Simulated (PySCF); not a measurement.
Field gradients from PBE0/pcSseg-1 densities (PySCF, non-relativistic) at GFN2-xTB geometries, isolated species, one conformer each; χzz is the principal value of largest magnitude, with Q(14N) = 0.02044 b, Q(35Cl) = −0.0817 b, Q(17O) = −0.0256 b. Where η is near 1, a small change in the tensor can flip the sign of χzz. GFN2-xTB bond lengths can be off by several hundredths of an ångström, more for odd bonds, and the gradients follow them. With so small a basis the couplings can be 20 % off.

**Question.** Rank these 14N sites by the size of the quadrupole coupling, smallest first.
A. N5 (pyridine-type nitrogen) in `[N:1]#[C:2][c:3]1[n:4][n:5][s:6][c:7]1[C:8]#[N:9]`
B. N6 (pyridine-type nitrogen) in `[NH2:1][PH2+:2][c:3]1[cH:4][cH:5][n:6][cH:7][cH:8]1`
C. N8 (ring nitrogen) in `[CH3:1][C:2]([CH3:3])([CH3:4])[c:5]1[cH:6][n-:7][n:8][n:9]1`
D. N3 (C=N nitrogen) in `[CH2:1]=[N:2]/[N:3]=[C:4](/[CH3:5])[C:6]([F:7])([F:8])[F:9]`
E. N3 (pyrrole-type nitrogen) in `[CH3:1][CH2:2][n:3]1[n:4][c:5]([CH3:6])[c:7]([Cl:8])[n:9]1`

**Answer.** E (3.625 MHz), C (4.810 MHz), A (5.181 MHz), D (5.399 MHz), B (6.068 MHz).

**Question.** Rank these 35Cl sites by the size of the quadrupole coupling, smallest first.
A. The silicon-bound chlorine of `C#C[SiH2]/C=C/[Si@H](Cl)CC=C`
B. The chlorine bonded to S of `COC(CS(=O)(=O)Cl)OC`
C. The alkyl chlorine of `CO[SiH2]C[SiH2]CCl`
D. Cl6 (silicon-bound chlorine) in `[F:1]/[C:2](=[CH:3]/[SiH3:4])[Si@@H:5]([Cl:6])[CH2:7][Cl:8]`
E. The vinyl chlorine of `ClC1=C[Si@@H](C2CC2)C=C[SiH2]1`

**Answer.** A (39.14 MHz), D (40.99 MHz), E (69.60 MHz), B (73.14 MHz), C (76.51 MHz).

**Question.** These 17O couplings (χzz in MHz, η) are listed in rising order: (-10.33, 0.39); (-8.829, 0.45); (-7.908, 0.20); (12.15, 0.97); (13.42, 0.62). Assign them to: the silanol oxygen of `C=CC[Si@@H](O)N[SiH3]`; the ether oxygen of `COC[SiH2][SiH2]CCl`; O6 (sulfonyl oxygen) in `[CH3:1][O:2][CH:3]([CH2:4][S:5](=[O:6])(=[O:7])[Cl:8])[O:9][CH3:10]`; the carbonyl oxygen of `CN[SiH2]C(=O)[SiH2]C`; the silyl ether oxygen of `CO[SiH2]C[SiH2]CCl`.

**Answer.** -10.33 MHz, η 0.39: the silyl ether oxygen of `CO[SiH2]C[SiH2]CCl`; -8.829 MHz, η 0.45: the silanol oxygen of `C=CC[Si@@H](O)N[SiH3]`; -7.908 MHz, η 0.20: O6 (sulfonyl oxygen) in `[CH3:1][O:2][CH:3]([CH2:4][S:5](=[O:6])(=[O:7])[Cl:8])[O:9][CH3:10]`; 12.15 MHz, η 0.97: the ether oxygen of `COC[SiH2][SiH2]CCl`; 13.42 MHz, η 0.62: the carbonyl oxygen of `CN[SiH2]C(=O)[SiH2]C`.

All sites together:

| nucleus | site | Vzz (au) | η | χzz (MHz) |
| --- | --- | --- | --- | --- |
| 14N | N3 (pyrrole-type nitrogen) in [CH3:1][CH2:2][n:3]1[n:4][c:5]([CH3:6])[c:7]([Cl:8])[n:9]1 | -0.755 | 0.51 | -3.625 |
| 14N | N3 (C=N nitrogen) in [CH2:1]=[N:2]/[N:3]=[C:4](/[CH3:5])[C:6]([F:7])([F:8])[F:9] | -1.124 | 0.29 | -5.399 |
| 14N | N5 (pyridine-type nitrogen) in [N:1]#[C:2][c:3]1[n:4][n:5][s:6][c:7]1[C:8]#[N:9] | -1.079 | 0.30 | -5.181 |
| 14N | N6 (pyridine-type nitrogen) in [NH2:1][PH2+:2][c:3]1[cH:4][cH:5][n:6][cH:7][cH:8]1 | -1.263 | 0.50 | -6.068 |
| 14N | N8 (ring nitrogen) in [CH3:1][C:2]([CH3:3])([CH3:4])[c:5]1[cH:6][n-:7][n:8][n:9]1 | -1.002 | 0.49 | -4.810 |
| 35Cl | the silicon-bound chlorine of C#C[SiH2]/C=C/[Si@H](Cl)CC=C | 2.039 | 0.05 | -39.14 |
| 35Cl | Cl6 (silicon-bound chlorine) in [F:1]/[C:2](=[CH:3]/[SiH3:4])[Si@@H:5]([Cl:6])[CH2:7][Cl:8] | 2.135 | 0.06 | -40.99 |
| 35Cl | the chlorine bonded to S of COC(CS(=O)(=O)Cl)OC | 3.810 | 0.10 | -73.14 |
| 35Cl | the alkyl chlorine of CO[SiH2]C[SiH2]CCl | 3.986 | 0.02 | -76.51 |
| 35Cl | the vinyl chlorine of ClC1=C[Si@@H](C2CC2)C=C[SiH2]1 | 3.626 | 0.11 | -69.60 |
| 17O | the silanol oxygen of C=CC[Si@@H](O)N[SiH3] | 1.468 | 0.45 | -8.829 |
| 17O | the ether oxygen of COC[SiH2][SiH2]CCl | -2.020 | 0.97 | 12.15 |
| 17O | O6 (sulfonyl oxygen) in [CH3:1][O:2][CH:3]([CH2:4][S:5](=[O:6])(=[O:7])[Cl:8])[O:9][CH3:10] | 1.315 | 0.20 | -7.908 |
| 17O | the carbonyl oxygen of CN[SiH2]C(=O)[SiH2]C | -2.230 | 0.62 | 13.42 |
| 17O | the silyl ether oxygen of CO[SiH2]C[SiH2]CCl | 1.717 | 0.39 | -10.33 |

Timing: 13 timed runs behind this (PBE0/pcSseg-1 NMR shielding; inputs of 9 to 21 atoms) took 16 s to 2.7 min of wall time each (median 58 s), on one thread of various Arm Neoverse and Intel Xeon processors (where recorded). Some hosts were shared with other jobs.
